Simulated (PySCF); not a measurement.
## 2,2,2-trifluoroethyl acetate: adiabatic energies of losing or gaining an electron at several levels

Structure: `CC(=O)OCC(F)(F)F` (C4H5F3O2).

All levels share the PBE0-D3(BJ)/def2-SVP structures and the PBE0-D3(BJ)/def2-SVP thermal terms; only the single-point energies (PySCF) change. Values are adiabatic energies of losing or gaining an electron (0 K, eV).

Measured (NIST Chemistry WebBook): adiabatic ionisation energy 10.84 eV.

```csv
level,ionisation energy to the radical cation
TPSSh-D3(BJ)/def2-SVP (grid 1),10.12
OPBE/pcseg-1 (grid 3),10.24
"ωB97X-D3(BJ)/cc-pVDZ (grid 1, guess huckel)",10.28
ωB97X-D3(BJ)/ma-def2-TZVP,10.51
```

The spread: 0.39 eV, from 10.12 to 10.51.

---

Level of theory and adiabatic energies of losing or gaining an electron: 2-butanone

Structure: `CCC(C)=O` (C4H8O).

All levels share the PBE0-D3(BJ)/def2-SVP structures and the PBE0-D3(BJ)/def2-SVP thermal terms; only the single-point energies (PySCF) change. Values are adiabatic energies of losing or gaining an electron (0 K, eV).

Measured (NIST Chemistry WebBook): adiabatic ionisation energy 9.52 eV.

```
                    level  ionisation energy to the radical cation
 ωB97X-D3(BJ)/aug-cc-pVDZ                                     9.42
ωB97X-D3(BJ)/ma-def2-TZVP                                     9.44
```

The spread: 0.01 eV, from 9.42 to 9.44.

Differences come from unrounded values, so a last digit can differ from that of the printed terms.

---

How the method moves the bond dissociation enthalpies of 1,3,5-norcaratriene

Structure: `c1ccc2c(c1)C2` (C7H6). Non-hydrogen atoms are numbered in `[cH:1]1[cH:2][cH:3][c:4]2[c:5]([cH:6]1)[CH2:7]2`. These are map numbers, not IUPAC locants.

All levels share the PBE0-D3(BJ)/def2-SVP structures and the GFN2-xTB thermal terms; only the single-point energies (PySCF) change. Values are bond dissociation enthalpies (298 K, kJ/mol).

```
                   level  C7–H  C3–H  C1–H
        M06-2X/def2-TZVP   369   459   464
BHandHLYP/6-31G (grid 1)   385   463   463
```

The widest spread is that of C7–H: 16 kJ/mol, from 369 to 385.

Caveats: the order of C3–H and C1–H is undecided: the gaps lie inside the method's error (some 10 kJ/mol, one structure a species); radicals beside a multiple bond are drawn in one resonance form, and their spin spreads.

Timing: 8 timed runs behind this (inputs of 13 to 14 atoms) took 17 s to 42 min of wall time each (median 1.8 min), on one thread of various Arm Neoverse and Intel Xeon processors. The hosts were shared, so the times are rough.
